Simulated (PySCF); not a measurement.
## Dipole response of Am⁺ (americium, charge +1)

[Rn] 5f7 7s1, high-spin 9S determinant. Computed with PySCF 2.14 in ANO-RCC-VTZP, with scalar relativity by spin-free X2C-1e. Coupled (time-dependent) response in atomic units; α is the mean over directions. The basis has no added diffuse functions, which lowers α and C₆.

| method | mean α (bohr³) | C₆ (like pair) | S(−4) |
| --- | --- | --- | --- |
| PW91 | 59.11 | 542.8 | 2143 |

S(−4) is the Cauchy moment in α(ω) = α(0) + S(−4) ω² + …

α(iu) at PW91:

```
u (hartree)  α(iu) (bohr³)
          0          59.11
     0.0500          54.26
      0.100          44.01
      0.200          27.02
      0.300          18.43
      0.500          11.48
      0.750          8.103
       1.00          6.302
       1.50          4.254
       2.00          3.090
       3.00          1.846
       5.00         0.8775
```

A single London oscillator, α(iu) = α/(1 + u²/ω²), gives C₆ = (3/4) ω α². Matching the computed C₆ needs ω = 4 × 542.8 / (3 × 59.11²) = 0.207 hartree.

For an ion, C₆ is the dispersion term alone; charge-induced terms of lower order in 1/R come first.

Spin-orbit coupling, which splits the p, d and f shells strongly at this Z, is absent.

Run time: the PySCF run behind this took 16 s (wall time) on 2 threads of Arm Neoverse V2. The host was shared with other jobs, which can slow a run. Work shared with other runs, such as the integrals, isn't counted.
